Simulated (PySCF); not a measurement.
C4H9O2 (SMILES [CH2]OCC(C)O), doublet, at a GFN2-xTB geometry.

The PySCF input:
```python
from pyscf import gto, scf, dft

mol = gto.M(
    atom='''
C     2.444296   -1.025036   -0.300936
O     1.317205   -0.308743   -0.565840
C     0.463977   -0.082881    0.527388
C    -0.783686    0.657460    0.038948
C    -1.611087   -0.220084   -0.896231
O    -1.502908    1.029738    1.196426
H     2.490448   -1.629604    0.586972
H     3.008382   -1.275131   -1.176737
H     0.963180    0.529740    1.290565
H     0.168396   -1.032690    0.994369
H    -0.452329    1.556790   -0.505233
H    -1.989422   -1.084743   -0.354887
H    -2.453229    0.337928   -1.301646
H    -0.986440   -0.559316   -1.717278
H    -2.344360    1.412315    0.924168
''',
    basis='6-31g*',
    charge=0,
    spin=1,
    verbose=4,
)

mf = dft.UKS(mol)
mf.xc = 'b3lyp5'
mf.kernel()
```

**Question.** Estimate the Mulliken (on the basis functions themselves) charges in atom order that PySCF with B3LYP5/6-31G* returns for this input.

**Answer.** C1 -0.13, O2 -0.40, C3 -0.02, C4 0.14, C5 -0.47, O6 -0.64, H7 0.13, H8 0.14, H9 0.15, H10 0.13, H11 0.12, H12 0.15, H13 0.13, H14 0.17, H15 0.40

**Question.** Give the nuclear repulsion energy at this geometry.

**Answer.** 250.9951 Eh. It depends only on the nuclear charges and positions, not on the functional or basis.

The Mulliken charges belong to the state on which the SCF converged, which isn't shown to be the lowest.

**Question.** Roughly what does it cost on one core?

**Answer.** roughly 21 core-seconds.
